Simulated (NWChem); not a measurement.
```json
[
 {"": "A", "SMILES": "N#CC[SiH2]F", "formula": "C2H4FNSi", "geometry optimised at": "PBE0/def2-SVP"},
 {"": "B", "SMILES": "[I][HfH2][I]", "formula": "HfH2I2", "geometry optimised at": "PBE0/def2-SVP"},
 {"": "C", "SMILES": "OB(O)[SeH]", "formula": "BH3SeO2", "geometry optimised at": "PBE0/def2-SVP"},
 {"": "D", "SMILES": "[OH][Al]([OH])[O][SiH2]Cl", "formula": "AlSiH4O3Cl", "geometry optimised at": "PBE0/def2-SVP"}
]
```

Q: Rank by dipole moment, lowest first, as NWChem gives it at B3LYP/def2-SVP; def2 core potentials past Kr. Flexible species stand in one conformer each, which need not be the lowest.

A: B (0.26 D), C (1.41 D), D (2.03 D), A (4.13 D)
